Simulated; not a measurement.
Au, 79 electrons, occupied as [Xe] 4f14 5d10 6s1. Method: scalar-relativistic Kohn-Sham, HCTH/407, spin-polarised, spherical densities, point nucleus; open shells are filled with parallel spins first (spin-orbit coupling, left out, can overturn this in heavy ions); computed with a radial shooting solver on a logarithmic mesh with Libxc functionals.

Unscreened Slater integrals over Kohn-Sham orbitals (hartree). They are taken over the spin-up orbitals.

integral       value
F0(6s,6s)    0.32086
F0(6s,5d)    0.38412
G2(6s,5d)   0.094168
F0(6s,5p)    0.40664
G1(6s,5p)   0.025679
F0(6s,4f)    0.42602
G3(6s,4f)  0.0093837
F0(5d,5d)    0.56681
F2(5d,5d)    0.28533
F4(5d,5d)    0.18629
F0(5d,5p)    0.66586
F2(5d,5p)    0.31821
G1(5d,5p)    0.37755
G3(5d,5p)    0.23232
F0(5d,4f)    0.75140
F2(5d,4f)    0.16483
F4(5d,4f)   0.075199
G1(5d,4f)   0.051421
G3(5d,4f)   0.048814
G5(5d,4f)   0.039163
F0(5p,5p)    0.84020
F2(5p,5p)    0.45188
F0(5p,4f)     1.0381
F2(5p,4f)    0.32001
G2(5p,4f)    0.11974
G4(5p,4f)    0.10176
F0(4f,4f)     1.8416
F2(4f,4f)    0.91569
F4(4f,4f)    0.58333
F6(4f,4f)    0.42228

The run behind this took 0.38 s of wall time on one thread (processor not recorded).
